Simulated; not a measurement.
The numbers below are computed, except where a source is named.
All-electron atom: No+ in [Rn] 5f14 7s(up 0.5, down 0.5) (fractional occupations, a model configuration).

Code: a radial shooting solver on a logarithmic mesh with Libxc functionals. Model: scalar-relativistic Kohn-Sham, PBE, spin-polarised, spherical densities, point nucleus.

Energy parts (eV):
| part | energy |
|---|---|
| total | -995725.58 |
| kinetic | 1239380.88 |
| electron-nucleus | -2583821.71 |
| Hartree | 364282.75 |
| exchange-correlation | -15567.50 |

Orbitals (lengths in bohr, moments of r in powers of bohr; <r^-3> diverges for s and p1/2):
| orbital | occ. | eigenvalue (eV) | <r> | <r^2> | <r^-3> |
|---|---|---|---|---|---|
| 1s | 2 | -150482.3 | 0.01157 | 0.0001914 | - |
| 2s | 2 | -29321.85 | 0.04856 | 0.002822 | - |
| 2p | 6 | -23260.21 | 0.04692 | 0.002707 | 74850 |
| 3s | 2 | -7638.812 | 0.1258 | 0.01817 | - |
| 3p | 6 | -5997.253 | 0.1329 | 0.02052 | 18930 |
| 3d | 10 | -4813.762 | 0.1216 | 0.01727 | 1885 |
| 4s | 2 | -2060.033 | 0.2698 | 0.08212 | - |
| 4p | 6 | -1527.315 | 0.2959 | 0.09940 | 5253 |
| 4d | 10 | -1076.214 | 0.3057 | 0.1073 | 486.2 |
| 4f | 14 | -625.9115 | 0.2945 | 0.1006 | 112.7 |
| 5s | 2 | -480.8326 | 0.5447 | 0.3316 | - |
| 5p | 6 | -309.3370 | 0.6213 | 0.4332 | 1378 |
| 5d | 10 | -153.5153 | 0.7161 | 0.5825 | 107.5 |
| 6s | 2 | -71.0729 | 1.203 | 1.621 | - |
| 6p | 6 | -32.6457 | 1.560 | 2.755 | 194.8 |
| 5f | 14 | -12.8033 | 1.054 | 1.385 | 13.14 |
| 7s | 1 | -9.7929 | 3.408 | 13.09 | - |

The highest occupied level is 7s at -9.793 eV. Summed over all electrons, <r^2> = 64.93 bohr^2, which gives a Langevin (diamagnetic) susceptibility term of -51.4 x 10^-6 cm^3/mol.

Cost: the run behind this needed 0.42 s of wall time on one thread (processor not recorded).
